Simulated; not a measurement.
Q: Species: No I. Configuration: [Rn] 5f14 7s2 (the NIST ground configuration). Method: Dirac Kohn-Sham, BLYP, spin-unpolarised, spherical densities, point nucleus; computed with a radial shooting solver on a logarithmic mesh with Libxc functionals. Some entries of the table are withheld. Estimate them.

orbital  occ.  eigenvalue (hartree)  r(max) (bohr)
1s1/2       2             -5512.783       0.006594
2s1/2       2                   (1)        0.04101
2p1/2       2             -1036.463        0.02829
2p3/2       4             -797.5434        0.03864
3s1/2       2             -279.0309         0.1167
3p1/2       2             -262.9133         0.1073
3p3/2       4             -206.3776         0.1276
3d3/2       4             -182.2709        0.09729
3d5/2       6             -171.6125         0.1025
4s1/2       2             -75.02619         0.2587
4p1/2       2                   (2)         0.2539
4p3/2       4                   (3)         0.2920
4d3/2       4             -40.72782         0.2784
4d5/2       6             -38.02012         0.2888
4f5/2       6             -23.03147         0.2400
4f7/2       8             -22.27042         0.2444
5s1/2       2             -17.30817         0.5240
5p1/2       2             -14.21517         0.5341
5p3/2       4             -10.13261         0.6094
5d3/2       4              -5.70451         0.6422
5d5/2       6              -5.10756         0.6655
6s1/2       2              -2.32944          1.097
6p1/2       2              -1.41164          1.188
6p3/2       4              -0.80571          1.420
5f5/2       6              -0.24532            (4)
5f7/2       8              -0.15975            (5)
7s1/2       2              -0.15005          3.084

A: 
(1) 2s1/2 eigenvalue (hartree): -1072.293
(2) 4p1/2 eigenvalue (hartree): -67.58463
(3) 4p3/2 eigenvalue (hartree): -52.10015
(4) 5f5/2 r(max) (bohr): 0.7778
(5) 5f7/2 r(max) (bohr): 0.7952

Cost: the calculation behind this took 0.27 s on one thread (processor not recorded).
